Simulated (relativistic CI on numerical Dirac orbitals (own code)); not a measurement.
Radial parameters of Fr³¹⁺

Computed by Dirac-Coulomb-Breit CI, separate exchange-only KLI orbitals for each configuration, a model potential for QED, unscaled Slater integrals (own radial code, finite nucleus).

Slater integrals F^k, G^k are unscaled and averaged over j, outside the closed core [Ar] 3d10; ζ comes from projecting the Hamiltonian with its Breit term on Σ l·s of the shell.

- 4s2.4p6.4d10.4f10: F^2(4f,4f) = 289790, F^4(4f,4f) = 188360, F^6(4f,4f) = 137570, ζ(4f) = 19616 cm⁻¹; <r>(4f) = 0.3595, <r^2>(4f) = 0.1488 (bohr units).
- 4s2.4p6.4d10.4f9.5s: F^2(4f,4f) = 292380, F^4(4f,4f) = 190150, F^6(4f,4f) = 138910, ζ(4f) = 20005, G^3(4f,5s) = 41181 cm⁻¹; <r>(4f) = 0.3569, <r^2>(4f) = 0.1465, <r>(5s) = 0.6435, <r^2>(5s) = 0.4616 (bohr units).
- 4s2.4p6.4d9.4f11: ζ(4d) = 109510, F^2(4f,4f) = 289380, F^4(4f,4f) = 188080, F^6(4f,4f) = 137350, F^2(4d,4f) = 268040, F^4(4d,4f) = 174300, G^1(4d,4f) = 287530, G^3(4d,4f) = 193790, G^5(4d,4f) = 141010, ζ(4f) = 19472 cm⁻¹; <r>(4d) = 0.3724, <r^2>(4d) = 0.1589, <r>(4f) = 0.3599, <r^2>(4f) = 0.1491 (bohr units).

Averages of the first 10 configurations, taken without configuration mixing, which lowers the lowest level and can move excited configurations by several eV; other configurations of the list can lie among them:

```csv
Configuration,Parity,States,Average energy above the lowest level (eV)
4s2.4p6.4d10.4f10,even,1001,26.5
4s2.4p6.4d10.4f9.5s,odd,4004,193.0
4s2.4p6.4d9.4f11,odd,3640,349.1
4s2.4p6.4d10.4f8.5s2,even,3003,371.7
4s2.4p6.4d8.4f12,even,4095,674.3
4s2.4p5.4d10.4f11,even,2184,667.0
4s.4p6.4d10.4f11,odd,728,932.9
4s2.4p4.4d10.4f12,even,1365,1308.1
4s2.4p6.4d10.4f9.6s,odd,4004,592.6
4p6.4d10.4f12,even,91,1842.4
```

Timing: the calculation behind this took 1.2 s of wall time on one thread (processor not recorded).
